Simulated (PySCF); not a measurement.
Input for PySCF:
```python
from pyscf import gto, scf, dft

mol = gto.Mole()
mol.atom = '''
    S    -0.00000000   -0.00000000   -1.55963386
    C     0.00000000    0.00000000    0.00000000
    S     0.00000000    0.00000000    1.55963386
'''
mol.basis = 'def2-svp'
mol.charge = 1
mol.spin = 1
mol.verbose = 5
mol.build()

mf = dft.UKS(mol)
mf.xc = 'tpss'
mf = mf.density_fit(auxbasis='def2-universal-jkfit')
mf.kernel()
mf.analyze()
```

**Question.** What is the computed HOMO energy (DF-TPSS/def2-SVP (PySCF))?

**Answer.** -13.73 eV

**Question.** Give the nuclear repulsion energy at the level DF-TPSS/def2-SVP.

**Answer.** 108.5747 Eh

**Question.** What is the computed total energy (DF-TPSS/def2-SVP)?

**Answer.** -833.9012 Eh

**Question.** What is the computed number of basis functions (DF-TPSS/def2-SVP)?

**Answer.** 50

**Question.** What <S^2> does DF-TPSS/def2-SVP give?

**Answer.** 0.768

These values belong to the state on which the SCF converged, which isn't shown to be the lowest.
